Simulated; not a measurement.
Values are calculated unless marked as measured or tabulated.
Correlation energies from several functionals, in hartree. Species: P [Ne] 3s2 3p3; Sc20+ 1s1; Cr [Ar] 3d5 4s1; Te+ [Kr] 4d10 5s2 5p3; Fm38+ [Kr] 4d10 4f14 5s2. Code: a radial shooting solver on a logarithmic mesh with Libxc functionals. Model: non-relativistic Kohn-Sham, LDA (Slater exchange, Perdew-Wang correlation), spin-polarised, spherical densities, point nucleus. Every spin shell is full or empty, so the densities are truly spherical. Functionals are evaluated on that one density, not self-consistently.

functional	P	Sc20+	Cr	Te+	Fm38+
PW92	-1.1123	-0.060317	-1.9370	-4.8961	-7.7291
VWN5	-1.1181	-0.060232	-1.9468	-4.9179	-7.7556
PZ	-1.1075	-0.061007	-1.9269	-4.8929	-7.7529
Wigner	-0.68870	0	-1.1090	-2.6618	-3.4450
Chachiyo	-1.0898	-0.059988	-1.9002	-4.8312	-7.6772
PBE	-0.52375	-0.0060795	-0.98272	-2.7334	-4.2120
P86	-0.59461	-0.026672	-1.1160	-3.1001	-4.9211
PW91	-0.57523	-0.010335	-1.0730	-2.9547	-4.6102
OP (B88)	-0.54326	0	-0.96771	-2.5030	-3.6157
TPSS	-0.52887	0	-0.98279	-2.7339	-4.2139
SCAN	-0.52363	0	-0.99240	-2.7321	-4.2389
r2SCAN	-0.52834	0	-1.0012	-2.7495	-4.2348
B95	-0.60009	0	-1.1535	-3.3356	-5.6602

Timing: 5 timed runs behind this took 0.04 to 0.21 s of wall time each (median 0.15 s), on one thread (processor not recorded).
